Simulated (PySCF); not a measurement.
Dipole moment of molecules with a metal or metalloid centre, at PBE and at PBE0.

Values in D, from PySCF. Where two bases are given, the first is that of PBE. PBE0 is a level with its own limits.

```csv
system,basis,PBE,PBE0,PBE − PBE0
[GeH3]/[CH]=C\c1ccco1 singlet,def2-TZVP,1.84,1.84,0.00
CC(C)[SiH2]S singlet,def2-TZVP,1.26,1.32,-0.06
CC(C)CC[SeH] singlet,def2-SVP,1.59,1.67,-0.08
BrC[SiH2]Br singlet,def2-TZVP,2.03,2.17,-0.14
Bc1cccc(C(F)(F)F)c1 singlet,def2-SVP,2.11,2.35,-0.24
Cl[Si](Cl)(Cl)/C=C\Br singlet,def2-TZVP,2.23,2.34,-0.11
[SiH3]O[SiH2]Cl singlet,def2-TZVP,0.82,0.87,-0.05
CSCC[Si](C)(C)C singlet,def2-SVP,1.70,1.79,-0.09
CC(C)/C=C\[SeH] singlet,def2-TZVP,1.10,1.22,-0.12
O[SiH2]c1cccs1 singlet,def2-TZVP,1.81,1.87,-0.06
```

The mean difference from PBE0 is -0.10 D (median -0.09) and the mean absolute one 0.10 D (median 0.09); PBE lies above in 1 and below in 9 of 10 cases. It is closest for [GeH3]/[CH]=C\c1ccco1 singlet (0.00), [SiH3]O[SiH2]Cl singlet (-0.05), O[SiH2]c1cccs1 singlet (-0.06) and furthest off for Bc1cccc(C(F)(F)F)c1 singlet (-0.24), BrC[SiH2]Br singlet (-0.14), CC(C)/C=C\[SeH] singlet (-0.12).
